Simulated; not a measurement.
Molecule: pyrazole, C3H4N2, net charge 0, singlet state. SMILES: c1cn[nH]c1
Geometry: optimised at B3LYP-D3(BJ)/def2-TZVP.

Atomisation energy built up term by term with the program (kcal/mol; UHF references for open shells; valence terms freeze the core; atomic spin-orbit terms are left out). CBS marks a two-point X^-3 extrapolation of the correlation energy; Hartree-Fock from the larger set (for Q and 5 zeta extrapolated as (X+1)exp(-9√X)).

```
term                                          basis  kcal/mol
-----------------------  --------------------------  --------
Hartree-Fock                   CBS(cc-pVQZ,cc-pV5Z)    629.26
CCSD correlation               CBS(cc-pVQZ,cc-pV5Z)    281.83
(T)                            CBS(cc-pVQZ,cc-pV5Z)     24.80
core correlation                          cc-pwCVTZ      4.80
scalar relativity (X2C)  cc-pVTZ-DK against cc-pVTZ     -0.96
sum: De                                                 939.7
```

(T) makes 2.6 % of the CCSD(T) atomisation energy; under 5 % is typical of single-reference molecules.
